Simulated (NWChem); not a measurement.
System: C4H4F2O; SMILES FC(F)[C@@H]1C=CO1

Input file for NWChem:

```
start job
memory heap 200 mb stack 900 mb global 1100 mb
geometry units angstroms noautoz
  F     -1.143152    -1.680817     0.036954
  C     -0.035864    -0.962364     0.306622
  F      1.038683    -1.700919    -0.048070
  C     -0.031261     0.311695    -0.501231
  C      1.028652     1.328478    -0.178509
  C      0.017190     2.089451     0.267199
  O     -1.025918     1.234825     0.011463
  H      0.004353    -0.756823     1.390301
  H     -0.216025     0.083106    -1.563694
  H      2.107907     1.392110    -0.275036
  H     -0.159464     3.072846     0.708719
end
basis spherical
  * library def2-svp
end
dft
  xc b3lyp
  iterations 150
  mulliken
end
task dft energy
```

Coordinates come from a PBE0/def2-SVP optimisation. B3LYP is NWChem's, with the RPA form of VWN correlation.

Problem. What results follow from this input? (B3LYP/def2-SVP.) Quantities: energy (Ha); highest occupied level (eV); orbital gap (eV); dipole (D).

Solution. The energy (Ha) is -429.34 and the highest occupied level (eV) comes out as -6.80. The orbital gap (eV) comes out as 6.73 and the dipole (D) is 2.18.
